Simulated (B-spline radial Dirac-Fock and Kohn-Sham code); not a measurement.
## Core and valence levels of Rn⁶⁴⁺

System: the Rn⁶⁴⁺ ion, 1s2 2s2 2p6 3s2 3p6 3d4; nuclear rms radius 5.6915 fm (A = 222).

Level of theory: Dirac-Fock (average of configuration) total-energy differences with a finite nucleus, the Breit interaction including its frequency dependence, and self-energy and vacuum-polarisation corrections; a radial finite-basis atomic code. No correlation. Energies are counted from the vacuum level.

All terms are in eV, carry their sign (relaxation lowers the binding energy) and add up to the binding energy; ⟨r⟩ is the mean radius of the orbital in the initial state.

| subshell | −ε (Koopmans) | relaxation | Breit | self-energy | vacuum polarisation | binding energy | ⟨r⟩ (bohr) |
| --- | --- | --- | --- | --- | --- | --- | --- |
| K | 103832.7 | -45.37 | -381.06 | -261.50 | 59.38 | 103204.2 | 0.015 |
| L1 | 22814.0 | -13.05 | -46.50 | -41.56 | 8.98 | 22721.9 | 0.062 |
| L2 | 22128.9 | -16.76 | -74.86 | -2.62 | 0.82 | 22035.4 | 0.051 |
| L3 | 19341.0 | -13.42 | -41.60 | -3.87 | -0.25 | 19281.9 | 0.060 |
| M1 | 8661.6 | -1.84 | -10.81 | -10.76 | 2.28 | 8640.4 | 0.155 |
| M2 | 8372.7 | -2.32 | -17.53 | -1.07 | 0.25 | 8352.0 | 0.146 |
| M3 | 7666.2 | -1.77 | -9.59 | -1.26 | -0.07 | 7653.5 | 0.160 |
| M4,5 | 7203.3 | -2.46 | -5.96 | 0.26 | -0.07 | 7195.1 | 0.142 |

For the deepest level, K (1s), the Breit terms make up -0.369 % of the binding energy, QED -0.196 % and orbital relaxation -0.044 %.

Spin-orbit splittings: 2p 2753.6 eV, 3p 698.5 eV.

Going to the tabulated ground configuration of the next ion removes an electron from M4,5 (3d), computed at 7195.1 eV. NIST lists 7283 ± 24 eV as the ionisation energy of this species (theoretical), +87.92 eV from the computed value. Where a p, d or f shell is open in either ion the computed value averages over both j values and all terms, while the table refers to the lowest levels; that difference holds spin-orbit splitting (largest in heavy or highly charged ions), term energies where several electrons share open shells, and correlation, and it can reach 10 % or more.
